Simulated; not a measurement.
The inner images of a band of CH₇BO₂ (11 atoms, charge 0, multiplicity 1) are given out of order.

The calculation used RKS PBE/def2-mTZVP.

Initial state:

```xyz
11
Properties=species:S:1:pos:R:3
B 0.042 -0.036 0.463
O -0.842 -0.965 1.051
H -1.716 -0.949 0.623
H 1.206 -0.219 0.752
H -0.226 0.441 -0.619
O -0.277 1.458 1.524
C 0.843 2.365 1.673
H 1.743 1.827 2.005
H 1.023 2.794 0.681
H 0.584 3.165 2.379
H -0.440 1.002 2.376
```

Final state:

```xyz
11
Properties=species:S:1:pos:R:3
B 0.232 0.556 0.263
O -1.087 -0.379 1.839
H -1.104 -1.293 1.495
H 1.169 -0.136 0.587
H -0.524 0.228 -0.620
O 0.182 1.876 0.620
C 1.079 2.397 1.604
H 1.931 1.719 1.774
H 1.450 3.373 1.259
H 0.542 2.540 2.555
H -1.930 0.004 1.531
```

**Question.** Put them in order from the first end to the last, with their energies above the first end.
A.
```xyz
11
Properties=species:S:1:pos:R:3
B 0.225 0.405 0.319
O -0.790 -0.568 1.611
H -1.546 -0.931 1.108
H 1.330 -0.046 0.502
H -0.399 0.096 -0.670
O -0.082 1.686 0.835
C 0.888 2.342 1.660
H 1.361 1.652 2.379
H 1.675 2.785 1.031
H 0.383 3.147 2.213
H -1.104 0.316 1.919
```
B.
```xyz
11
Properties=species:S:1:pos:R:3
B 0.073 -0.018 0.412
O -0.698 -0.872 1.248
H -1.574 -1.051 0.864
H 1.267 -0.074 0.609
H -0.328 0.203 -0.709
O -0.290 1.594 1.233
C 0.848 2.337 1.734
H 1.497 1.694 2.347
H 1.407 2.685 0.860
H 0.495 3.200 2.316
H -0.755 1.185 1.994
```
C.
```xyz
11
Properties=species:S:1:pos:R:3
B 0.120 0.049 0.401
O -0.699 -0.696 1.356
H -1.574 -0.904 0.985
H 1.312 -0.078 0.582
H -0.287 0.109 -0.735
O -0.248 1.587 1.087
C 0.823 2.306 1.756
H 1.354 1.646 2.456
H 1.518 2.652 0.984
H 0.388 3.165 2.280
H -0.767 1.048 1.756
```
D.
```xyz
11
Properties=species:S:1:pos:R:3
B 0.254 0.541 0.253
O -0.993 -0.515 1.815
H -1.308 -1.274 1.287
H 1.242 -0.096 0.527
H -0.500 0.204 -0.628
O 0.117 1.837 0.677
C 1.037 2.396 1.620
H 1.744 1.638 1.993
H 1.599 3.211 1.139
H 0.474 2.813 2.468
H -1.726 0.129 1.757
```
E.
```xyz
11
Properties=species:S:1:pos:R:3
B 0.041 -0.016 0.426
O -0.763 -0.935 1.144
H -1.647 -1.022 0.747
H 1.229 -0.125 0.646
H -0.322 0.347 -0.671
O -0.291 1.523 1.402
C 0.858 2.351 1.707
H 1.659 1.756 2.170
H 1.213 2.752 0.752
H 0.555 3.177 2.365
H -0.593 1.077 2.221
```
F.
```xyz
11
Properties=species:S:1:pos:R:3
B 0.242 0.531 0.245
O -0.886 -0.580 1.766
H -1.384 -1.204 1.202
H 1.285 -0.042 0.449
H -0.505 0.192 -0.641
O 0.036 1.805 0.728
C 0.982 2.381 1.637
H 1.473 1.613 2.256
H 1.752 2.934 1.077
H 0.450 3.088 2.290
H -1.505 0.165 1.897
```
G.
```xyz
11
Properties=species:S:1:pos:R:3
B 0.177 0.205 0.385
O -0.760 -0.522 1.443
H -1.588 -0.822 1.022
H 1.334 -0.081 0.578
H -0.267 0.108 -0.735
O -0.205 1.574 1.035
C 0.822 2.290 1.745
H 1.335 1.640 2.472
H 1.560 2.668 1.025
H 0.355 3.138 2.265
H -0.821 0.685 1.673
```

**Answer.** E (+0.1 kcal/mol), B (+0.4 kcal/mol), C (+2.8 kcal/mol), G (+12.1 kcal/mol), A (+2.5 kcal/mol), F (+1.0 kcal/mol), D (+0.8 kcal/mol).

The run took 3.7 min on 2 threads of AMD EPYC 7R43 64-Core Processor (Zen 3) (shared host), peak memory 0.2 GiB.
